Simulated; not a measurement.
A geometry optimisation was started from the structure below. H8OSi3, drawn as O[SiH2][SiH2][SiH3].

```xyz
12

Si    -1.5679     0.0557     0.3780
Si     0.2845    -1.1042    -0.0735
Si     2.0209     0.2970    -0.1384
O     -1.8087     1.2380    -0.8421
H     -1.4188     0.7185     1.6822
H     -2.7203    -0.8569     0.4152
H      0.1415    -1.7699    -1.3766
H      0.5030    -2.1103     0.9761
H      2.1554     0.9640     1.1649
H      1.7914     1.3053    -1.1837
H      3.2476    -0.4560    -0.4380
H     -2.6285     1.7188    -0.5642
```
Charge 0, spin multiplicity 1.

Method: PBE0/def2-TZVP, restricted.

After 14 energy evaluations the energy has fallen by 0.297 eV and the intended bonds are there. The end point (C1): minimum.

Final geometry:
```xyz
12

Si    -1.6920     0.0342     0.4212
Si     0.2812    -1.1204    -0.0761
Si     2.1163     0.3284    -0.1934
O     -1.8099     1.2647    -0.6787
H     -1.6364     0.5626     1.8162
H     -2.8817    -0.8643     0.3496
H      0.1371    -1.8558    -1.3641
H      0.5089    -2.1247     1.0032
H      2.2425     1.0882     1.0797
H      1.9418     1.2924    -1.3112
H      3.3743    -0.4358    -0.4133
H     -2.5821     1.8304    -0.6332
```

Another start of this set ends 0.85 eV lower at this level ([SiH3]O[SiH2][SiH3]; C1). Bonds are judged by distance (1.2 times the sum of covalent radii, 1.32 for bridging hydrogen, 1.5 where pieces are held stiffly; atoms across a flat four-ring of two O, N, S or halogen bridges, and doubly bridged s-block atoms, are not joined).
